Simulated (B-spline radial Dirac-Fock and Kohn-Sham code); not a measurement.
Photoemission from Ts at 7170 eV, detector at θ = 54.7°, φ = 0°

System: the Ts atom, [Rn] 5f14 6d10 7s2 7p5 (predicted ground configuration). Method: Dirac-Hartree-Slater photoionisation with a Latter tail; cross sections with all multipoles, angular parameters from the dipole term and its interference with E2. Computed with a B-spline atomic structure program. Thresholds are orbital energies of the model. For linearly polarised light dσ/dΩ = σ/(4π) [1 + β P₂(cos θ) + (δ + γ cos²θ) sin θ cos φ], with θ from the polarisation vector and φ the angle between the beam and the projection of the electron momentum on the plane normal to the polarisation. The dipole factor is 1 + βP₂ and the non-dipole term is the rest of the bracket. Open shells are filled statistically over j.

```
subshell  threshold (eV)  σ (kb)     β      γ       δ  dipole factor  non-dipole term  dσ/dΩ (kb/sr)
   3d5/2          6990.7     114  0.40  -0.24  -0.094          1.000           -0.141           7.77
      4s          3621.2    3.35  0.73   1.49   0.004          1.001           +0.411          0.376
   4p1/2          3371.8    3.27  1.34   1.22  -0.078          1.001           +0.269          0.330
   4p3/2          2368.2    14.4  1.28   0.10  -0.010          1.001           +0.020           1.17
   4d3/2          1965.0    16.8  1.19  -0.03   0.061          1.001           +0.042           1.39
   4d5/2          1811.0    22.0  1.39   0.15   0.045          1.001           +0.077           1.89
   4f5/2          1282.8    9.90  1.09   0.86   0.201          1.001           +0.399           1.10
   4f7/2          1236.5    11.7  1.05   0.93   0.203          1.001           +0.420           1.33
      5s           999.2    1.19  0.89   1.19  -0.009          1.001           +0.317          0.125
   5p1/2           882.1    1.22  1.57   0.61  -0.071          1.001           +0.109          0.108
   5p3/2           583.6    4.36  1.41   0.03  -0.007          1.001           +0.001          0.348
   5d3/2           408.6    4.30  1.32   0.09   0.066          1.001           +0.078          0.369
   5d5/2           367.6    5.54  1.44   0.29   0.046          1.001           +0.117          0.493
   5f5/2           156.8    2.08  1.11   0.94   0.189          1.001           +0.410          0.234
   5f7/2           147.3    2.46  1.06   1.01   0.192          1.001           +0.431          0.280
      6s           213.8   0.340  0.94   1.11  -0.012          1.001           +0.294         0.0350
   6p1/2           167.7   0.327  1.62   0.49  -0.065          1.001           +0.082         0.0282
   6p3/2           96.38   0.991  1.44   0.01  -0.006          1.001           -0.001         0.0789
   6d3/2           39.89   0.718  1.34   0.11   0.067          1.001           +0.086         0.0621
   6d5/2           33.14   0.881  1.45   0.32   0.046          1.001           +0.125         0.0790
      7s           27.54  0.0617  0.95   1.09  -0.012          1.001           +0.288        0.00633
   7p1/2           15.50  0.0393  1.62   0.47  -0.064          1.001           +0.077        0.00337
   7p3/2            6.77  0.0802  1.44   0.01  -0.005          1.001           -0.001        0.00638
```
